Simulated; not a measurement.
Results of a calculation; reference values are marked as such.
Ionisation ladder of francium, from Fr22+ to Fr43+. Each ion is in the ground configuration listed by NIST, and IE = E(next ion) - E(this ion). Code: a radial shooting solver on a logarithmic mesh with Libxc functionals. Model: scalar-relativistic Kohn-Sham, BLYP, spin-polarised, spherical densities, finite nucleus; open shells are filled with parallel spins first (spin-orbit coupling, left out, can overturn this in heavy ions); Fermi nuclear charge, rms radius 5.6951 fm.

species           configuration  E (hartree)  IE, Delta-SCF (eV)  -e(HOMO) (eV)     HOMO  <r> HOMO (bohr)  IE, NIST (eV)    kind  error (eV)
Fr22+    [Kr] 4d10 4f14 5s2 5p3  -24063.9273              616.17         601.97    5p up            0.760            620  theory        -3.8
Fr23+    [Kr] 4d10 4f14 5s2 5p2  -24041.2835              645.47         631.25    5p up            0.754            690  theory       -44.5
Fr24+    [Kr] 4d10 4f14 5s2 5p1  -24017.5628              674.72         660.58    5p up            0.748            720  theory       -45.3
Fr25+        [Kr] 4d10 4f14 5s2  -23992.7672              799.00         783.69       5s            0.686            810  theory       -11.0
Fr26+        [Kr] 4d10 4f14 5s1  -23963.4046              833.86         818.26    5s up            0.681            850  theory       -16.1
Fr27+            [Kr] 4d10 4f14  -23932.7608              963.51         936.31       4f            0.378            910  theory       +53.5
Fr28+            [Kr] 4d10 4f13  -23897.3524              1019.1         991.37  4f down            0.373            980  theory       +39.1
Fr29+            [Kr] 4d10 4f12  -23859.9017              1075.7         1047.5  4f down            0.369           1040  theory       +35.7
Fr30+            [Kr] 4d10 4f11  -23820.3696              1133.4         1104.7  4f down            0.364           1110  theory       +23.4
Fr31+            [Kr] 4d10 4f10  -23778.7183              1192.1         1162.9  4f down            0.360           1180  theory       +12.1
Fr32+             [Kr] 4d10 4f9  -23734.9104              1251.7         1222.1  4f down            0.356           1250  theory        +1.7
Fr33+             [Kr] 4d10 4f8  -23688.9099              1312.4         1282.3  4f down            0.352           1320  theory        -7.6
Fr34+             [Kr] 4d10 4f7  -23640.6813              1389.2         1358.1    4f up            0.346           1380  theory        +9.2
Fr35+             [Kr] 4d10 4f6  -23589.6300              1452.7         1421.2    4f up            0.343           1460  theory        -7.3
Fr36+             [Kr] 4d10 4f5  -23536.2424              1517.3         1485.3    4f up            0.339           1530  theory       -12.7
Fr37+             [Kr] 4d10 4f4  -23480.4829              1582.8         1550.3    4f up            0.336           1600  theory       -17.2
Fr38+             [Kr] 4d10 4f3  -23422.3165              1649.2         1616.3    4f up            0.332           1670  theory       -20.8
Fr39+             [Kr] 4d10 4f2  -23361.7089              1716.6         1683.2    4f up            0.329           1740  theory       -23.4
Fr40+             [Kr] 4d10 4f1  -23298.6268              1784.8         1751.0    4f up            0.326           1810  theory       -25.2
Fr41+                 [Kr] 4d10  -23233.0379              2137.0         2106.4       4d            0.346           2119  theory       +18.0
Fr42+                  [Kr] 4d9  -23154.5036              2201.5         2170.7  4d down            0.344           2182  theory       +19.5
Fr43+                  [Kr] 4d8  -23073.6007              2266.3         2235.4  4d down            0.342           2247  theory       +19.3

Reference values: NIST Atomic Spectra Database (exp. = measured, semi-emp. = semi-empirical, theory = theoretical value adopted there). The ionisation energy per charge of the ion left behind rises most, in proportion, at Fr41+ ([Kr] 4d10), from 43.531 to 50.882 eV. Open shells are spherical and high-spin; term and fine-structure splittings are not resolved. Spin-orbit splitting is averaged out at the scalar-relativistic level.

Run times: 23 timed runs behind this took 0.2 to 0.29 s of wall time each (median 0.22 s), on one thread (processor not recorded).
